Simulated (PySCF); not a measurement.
Trial structure: B4Si2, start arrangement: chair, atoms in the order Si-B-B-B-Si-B.

```xyz
6

Si     1.7346     0.0000     0.3137
B      0.8673     1.5022    -0.3137
B     -0.8673     1.5022     0.3137
B     -1.7346     0.0000    -0.3137
Si    -0.8673    -1.5022     0.3137
B      0.8673    -1.5022    -0.3137
```
Charge 0, spin multiplicity 1.

Task: Does this structure survive relaxation with PBE0-D3(BJ)/def2-SVP, restricted, density fitting as run in PySCF, and what comes out?

Result: After 32 energy evaluations the energy has fallen by 604.3 kJ/mol and the atoms rearrange to a network that is planar, 9 bonds (3 B with 3 neighbours, 1 B with 5 neighbours, 2 Si with 2 neighbours). Against the start: Newly counted as bonds: B2–B6 (3.00 → 1.73 Å), B3–B6 (3.53 → 1.71 Å), B4–B6 (3.00 → 1.73 Å). The end point (C2v): minimum.

Final geometry:
```xyz
6

Si     2.2310    -0.1108     0.1205
B      0.8772     1.2817    -0.0783
B     -0.6858     1.1898    -0.1441
B     -1.5598    -0.1088    -0.0697
Si    -1.0481    -1.9832     0.1197
B      0.1595    -0.2905     0.0341
```

Another start of this set ends 1.76 kJ/mol lower at this level (planar, 9 bonds (2 B with 3 neighbours, 2 B with 4 neighbours, 2 Si with 2 neighbours); C2h). The multiplicity was held at 1; other spin states were not compared, and one may lie lower. Bonds are judged by distance (1.2 times the sum of covalent radii, 1.32 for bridging hydrogen, 1.5 where pieces are held stiffly; atoms across a flat four-ring of two O, N, S or halogen bridges, and doubly bridged s-block atoms, are not joined).
